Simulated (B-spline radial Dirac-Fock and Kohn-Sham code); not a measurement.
## Am: non-radiative channels of the 2p1/2 vacancy

System: atomic americium, configuration [Rn] 5f7 7s2.

The run's input, task.json:

```json
{"items": [{
  "Z": 95,
  "q": 0,
  "cfg": [[1, 0, 2], [2, 0, 2], [2, 1, 6], [3, 0, 2], [3, 1, 6], [3, 2, 10], [4, 0, 2], [4, 1, 6], [4, 2, 10], [4, 3, 14], [5, 0, 2], [5, 1, 6], [5, 2, 10], [5, 3, 7], [6, 0, 2], [6, 1, 6], [7, 0, 2]],
  "A": 243,
  "rrms": 5.9048,
  "do": ["binding", "quiet", "decay"],
  "holes": ["K", "L1", "L2", "L3", "M1", "M2", "M3", "M4", "M5", "N1", "N2", "N3", "N4", "N5", "N6", "N7"]
}]}
```

Command: `python xray_run.py task.json out`

The computed values come from an atomic code on a B-spline grid: a relativistic independent-particle model: LDA orbitals of the hole state, radiative multipoles to third order, Auger rates from the Coulomb interaction with a continuum orbital, Dirac-Fock energies. Kinetic energies are configuration averages from the vacuum level; the two-hole energies are estimated from single-hole states.

| transition | kinetic energy (eV) | width (meV) | share (%) |
| --- | --- | --- | --- |
| L2-L3M4 | 198.3 | 1370 | 24.2 |
| L2-L3M5 | 415.4 | 307 | 5.4 |
| L2-L3N2 | 2932.4 | 256 | 4.5 |
| L2-L3N4 | 3499.7 | 274 | 4.8 |
| L2-M1M2 | 10976.5 | 148 | 2.6 |
| L2-M2M3 | 12401.9 | 351 | 6.2 |
| L2-M2M4 | 13011.7 | 156 | 2.7 |
| L2-M2M5 | 13206.3 | 224 | 3.9 |
| L2-M3M4 | 14049.6 | 182 | 3.2 |
| L2-M4M5 | 14852.7 | 519 | 9.1 |

Coster-Kronig rates are the weakest part of this model and often come out 1.5 to 2.5 times too large. The listed channels hold 67 % of the non-radiative rate. Summed by principal shells, of 5.67 eV in all: LMM 34.1 %, LLM 29.6 %, LMN 15.2 %, LLN 12.4 %, LMO 3.2 %, LLO 2.6 %.
